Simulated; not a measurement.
`O[SiH2]/C=C/F` + HBr → `F/C=C/Br` + `O[SiH3]` at 400 K and 1 bar (substitution at a C–Si bond).

Program: an electronic-structure code. Geometries: PBE0-D4/def2-TZVP. ΔE: electronic, gas phase. CBS: MP2 limit from def2 TZ/QZ plus the TZ coupled-cluster correction, frozen cores. Double bonds are as drawn, so ΔE can hold a change between cis and trans. For Br outer-core shells are correlated without core-valence functions, which leaves a few kJ/mol of doubt a bond. Scalar relativity is left out up to krypton. One conformer a species, not always the lowest.

```csv
species,CCSD(T)/CBS energy (Eh),H − E (kJ/mol),S (J/(mol·K))
`O[SiH2]/C=C/F`,-543.17774,205.9,373.3
HBr,-2573.91920,27.6,207.2
`F/C=C/Br`,-2750.37557,112.8,316.4
`O[SiH3]`,-366.69042,120.0,276.4
```

H − E and S are ideal-gas, rigid-rotor, harmonic terms from PBE0-D4/def2-TZVP, for one conformer and one mirror image of each species. 1 Eh = 2625.50 kJ/mol, R = 8.31446 J/(mol·K).

Q: By hand: ΔE, ΔH, ΔS and ΔG.

A: ΔE = (-2750.37557) + (-366.69042) − (-543.17774) − (-2573.91920) = 0.03095 Eh = 81.3 kJ/mol. Δ(H − E) = 112.8 + 120.0 − 205.9 − 27.6 = -0.7, so ΔH = 80.6 kJ/mol. ΔS = 316.4 + 276.4 − 373.3 − 207.2 = 12.3 J/(mol·K). ΔG = 80.6 − 400 × (12.3)/1000 = 75.7 kJ/mol.

Q: By hand: the equilibrium constant, and the temperature at which ΔG would vanish if ΔH and ΔS stayed fixed.

A: log₁₀ K = −ΔG/(RT ln 10) = -9.9. ΔG = 0 at ΔH/ΔS = 6553 K, far beyond where these terms or the molecules hold.

The number of gas molecules stays the same, so ΔS is small and ΔH decides. A doubt of 5 kJ/mol in ΔE shifts log₁₀ K by 0.7 here. Other conformers and mirror images would add mixing entropy, several J/(mol·K) or more a flexible species. These are equilibria of isolated gas molecules and say nothing of rates. Largest T1 diagnostic: 0.012 (customary marks: 0.02 for closed shells, 0.045 for open ones).

Wall-clock times of runs on species here (2 to 10 atoms): PBE0-D4/def2-TZVP relaxation (4 runs), 2.5 to 40 s each; PBE0-D4/def2-TZVP vibrational analysis (4 runs), 3.5 s to 1.7 min each. They ran on 2 to 4 threads of various AMD EPYC and Arm Neoverse processors (where recorded). Some hosts were shared with other jobs. The program was a development build.
